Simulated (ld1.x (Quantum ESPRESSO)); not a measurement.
**Building the TM semilocal potential for Er (PBE, scalar-relativistic).**

```
Element                 : erbium
Generator               : ld1.x (Quantum ESPRESSO) 7.5
Type                    : norm-conserving Troullier–Martins (semilocal form)
Functional              : PBE
Relativity              : scalar-relativistic
Frozen core             : [Kr] 4d10
Valence charge          : 22
Reference configuration : 4f12 5s2 5p6 5d1 6s1 6p0
Partial waves           : 5s (bound): rc 2.00 bohr; 5p (bound): rc 1.45 bohr; 5d (bound): rc 3.70 bohr; 4f (bound): rc 1.30 bohr
Local potential         : the f channel
Core correction         : none
```

Occupied shells without a wave of their own: 6s. They enter only through the test configuration that unscreens the potential.

All-electron outer shells of the reference configuration (PBE, scalar-relativistic, ld1.x):

```json
{"shell": "4p", "level (eV)": "-314.12", "outermost node (bohr)": "0.27", "outermost maximum (bohr)": "0.49"}
{"shell": "4d", "level (eV)": "-164.90", "outermost node (bohr)": "0.25", "outermost maximum (bohr)": "0.51"}
{"shell": "5s", "level (eV)": "-51.32", "outermost node (bohr)": "0.60", "outermost maximum (bohr)": "1.11"}
{"shell": "5p", "level (eV)": "-25.90", "outermost node (bohr)": "0.65", "outermost maximum (bohr)": "1.28"}
{"shell": "6s", "level (eV)": "-3.76", "outermost node (bohr)": "1.52", "outermost maximum (bohr)": "3.38"}
{"shell": "4f", "level (eV)": "-2.67", "outermost node (bohr)": "–", "outermost maximum (bohr)": "0.51"}
{"shell": "6p", "level (eV)": "-1.20", "outermost node (bohr)": "1.88", "outermost maximum (bohr)": "4.92"}
{"shell": "5d", "level (eV)": "-0.80", "outermost node (bohr)": "0.73", "outermost maximum (bohr)": "2.18"}
```

Task: Estimate the cutoffs (Ry, on a coarse ladder) from which the occupation-weighted sum of valence levels, in a spherical-Bessel basis at the reference potential, stays within 10 and 1 mRy of its value at 400 Ry.

Result: 260 Ry and over 300 Ry.

Task: Which valence shell sets the plane-wave cutoff?

Result: 4f: its level needs 260 Ry to come within 1 mRy, against 80 Ry for 5p.

Its largest configuration-test error is -3648 meV (4f10 5s2 5p6 5d0 6s0 6p0), which is poor. 1 of 7 tests not solved or not reliable. Not counted: 4f13 5s2 5p6 5d0 6s0 6p0 (pseudo-atom not self-consistent, printed error -3100 eV).

The calculation behind this took 3.2 s on one thread (processor not recorded).
